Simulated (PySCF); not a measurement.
Geometry:
```json
{"atom": "C1", "x (Å)": "4.039", "y (Å)": "0.097", "z (Å)": "0.254"}
{"atom": "C2", "x (Å)": "3.694", "y (Å)": "1.343", "z (Å)": "-0.188"}
{"atom": "O3", "x (Å)": "2.366", "y (Å)": "1.451", "z (Å)": "-0.315"}
{"atom": "C4", "x (Å)": "1.796", "y (Å)": "0.258", "z (Å)": "0.047"}
{"atom": "Ga5", "x (Å)": "-0.127", "y (Å)": "0.048", "z (Å)": "-0.020"}
{"atom": "C6", "x (Å)": "-1.271", "y (Å)": "-1.498", "z (Å)": "0.457"}
{"atom": "C7", "x (Å)": "-2.615", "y (Å)": "-1.069", "z (Å)": "-0.152"}
{"atom": "C8", "x (Å)": "-2.826", "y (Å)": "0.450", "z (Å)": "-0.022"}
{"atom": "C9", "x (Å)": "-1.619", "y (Å)": "1.228", "z (Å)": "-0.567"}
{"atom": "C10", "x (Å)": "2.809", "y (Å)": "-0.603", "z (Å)": "0.406"}
{"atom": "H11", "x (Å)": "5.046", "y (Å)": "-0.269", "z (Å)": "0.445"}
{"atom": "H12", "x (Å)": "4.279", "y (Å)": "2.225", "z (Å)": "-0.444"}
{"atom": "H13", "x (Å)": "-1.344", "y (Å)": "-1.561", "z (Å)": "1.559"}
{"atom": "H14", "x (Å)": "-0.934", "y (Å)": "-2.486", "z (Å)": "0.110"}
{"atom": "H15", "x (Å)": "-3.466", "y (Å)": "-1.608", "z (Å)": "0.299"}
{"atom": "H16", "x (Å)": "-2.627", "y (Å)": "-1.331", "z (Å)": "-1.227"}
{"atom": "H17", "x (Å)": "-2.962", "y (Å)": "0.692", "z (Å)": "1.048"}
{"atom": "H18", "x (Å)": "-3.766", "y (Å)": "0.744", "z (Å)": "-0.520"}
{"atom": "H19", "x (Å)": "-1.645", "y (Å)": "1.270", "z (Å)": "-1.671"}
{"atom": "H20", "x (Å)": "-1.575", "y (Å)": "2.270", "z (Å)": "-0.216"}
{"atom": "H21", "x (Å)": "2.676", "y (Å)": "-1.630", "z (Å)": "0.741"}
```

Geometry: PBE0-D3(BJ)/def2-SVP; GIAO absolute shieldings from PySCF 2.14, gas phase, non-relativistic, averaged over equivalent atoms.

At PBE0/pcSseg-1 (249 basis functions, 2.1 min wall time on 1 thread of an Arm Neoverse N1, shared host):
```json
{"atoms": "C4", "σ (ppm)": "15.3"}
{"atoms": "C2", "σ (ppm)": "31.6"}
{"atoms": "C10", "σ (ppm)": "50.6"}
{"atoms": "C1", "σ (ppm)": "69.3"}
{"atoms": "C7/C8", "σ (ppm)": "153.9"}
{"atoms": "C6/C9", "σ (ppm)": "172.3"}
{"atoms": "O3", "σ (ppm)": "4.3"}
{"atoms": "Ga5", "σ (ppm)": "1073.6"}
{"atoms": "H12", "σ (ppm)": "23.50"}
{"atoms": "H21", "σ (ppm)": "23.99"}
{"atoms": "H11", "σ (ppm)": "24.61"}
{"atoms": "H15/H16/H17/H18", "σ (ppm)": "29.57"}
{"atoms": "H13/H14/H19/H20", "σ (ppm)": "30.71"}
```

Q: Estimate the result of repeating the calculation with PBE/pcSseg-1.

A: 
| atoms | σ at PBE/pcSseg-1 | change |
| --- | --- | --- |
| C4 | 11.9 | -3.4 |
| C2 | 31.2 | -0.4 |
| C10 | 50.0 | -0.6 |
| C1 | 66.8 | -2.5 |
| C7/C8 | 147.5 | -6.4 |
| C6/C9 | 164.9 | -7.4 |
| O3 | -1.9 | -6.2 |
| Ga5 | 980.4 | -93.2 |
| H12 | 23.56 | +0.06 |
| H21 | 24.07 | +0.08 |
| H11 | 24.64 | +0.03 |
| H15/H16/H17/H18 | 29.39 | -0.18 |
| H13/H14/H19/H20 | 30.50 | -0.21 |

The largest change is at Ga5 (Ga bonded to 3 C, in a 5-membered ring). Cost: 249 basis functions, 120 s wall time on 1 thread of an Arm Neoverse N1, shared host. The order of the carbon signals is the same at both levels.

Relativistic effects, spin–orbit coupling among them, are left out; they matter for Ga and for the light atoms bonded to it.
